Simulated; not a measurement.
Problem. Lv, configuration [Rn] 5f13 6d10 7s2 7p5 (a chosen configuration; the ground configuration is not known). All-electron calculation, Dirac Kohn-Sham, PBE, spin-unpolarised, spherical densities, finite nucleus; open shells are shared between the two j in proportion to 2j + 1; Fermi nuclear charge, rms radius 6.12 fm (estimated from 0.836 A^(1/3) + 0.57 fm). Program: a radial shooting solver on a logarithmic mesh with Libxc functionals. Some entries of the table are withheld. Estimate them.

| orbital | occ. | eigenvalue (eV) | <1/r> (bohr^-1) |
|---|---|---|---|
| 1s1/2 | 2 | -210994.7 | 204.4 |
| 2s1/2 | 2 | -43664.73 | (1) |
| 2p1/2 | 2 | -42737.31 | 57.02 |
| 2p3/2 | 4 | -29419.26 | 30.00 |
| 3s1/2 | 2 | -11816.75 | 19.22 |
| 3p1/2 | 2 | -11323.89 | 19.46 |
| 3p3/2 | 4 | -8083.417 | 12.29 |
| 3d3/2 | 4 | -7273.966 | 12.19 |
| 3d5/2 | 6 | -6747.539 | 11.21 |
| 4s1/2 | 2 | -3453.626 | 8.118 |
| 4p1/2 | 2 | -3203.074 | (2) |
| 4p3/2 | 4 | -2268.506 | (3) |
| 4d3/2 | 4 | -1871.476 | 5.505 |
| 4d5/2 | 6 | -1726.931 | 5.155 |
| 4f5/2 | 6 | -1207.618 | 4.947 |
| 4f7/2 | 8 | -1164.577 | 4.817 |
| 5s1/2 | 2 | -943.8466 | 3.755 |
| 5p1/2 | 2 | -828.2462 | 3.672 |
| 5p3/2 | 4 | -552.9030 | 2.736 |
| 5d3/2 | 4 | -382.3968 | 2.540 |
| 5d5/2 | 6 | -344.3030 | 2.397 |
| 6s1/2 | 2 | -197.5249 | 1.718 |
| 6p1/2 | 2 | -152.8520 | 1.618 |
| 5f5/2 | 5.57143 | -140.2798 | 2.063 |
| 5f7/2 | 7.42857 | -131.5682 | 2.010 |
| 6p3/2 | 4 | -88.0350 | 1.218 |
| 6d3/2 | 4 | -34.0003 | 0.9918 |
| 6d5/2 | 6 | -27.9347 | 0.9250 |
| 7s1/2 | 2 | (4) | 0.6884 |
| 7p1/2 | 1.66667 | -12.1784 | 0.5817 |
| 7p3/2 | 3.33333 | -4.7945 | 0.3994 |

Solution. 
(1) 2s1/2 <1/r> (bohr^-1): 55.60
(2) 4p1/2 <1/r> (bohr^-1): 8.098
(3) 4p3/2 <1/r> (bohr^-1): 5.672
(4) 7s1/2 eigenvalue (eV): -23.3531

Run time: the run behind this took 0.23 s of wall time on one thread (processor not recorded).
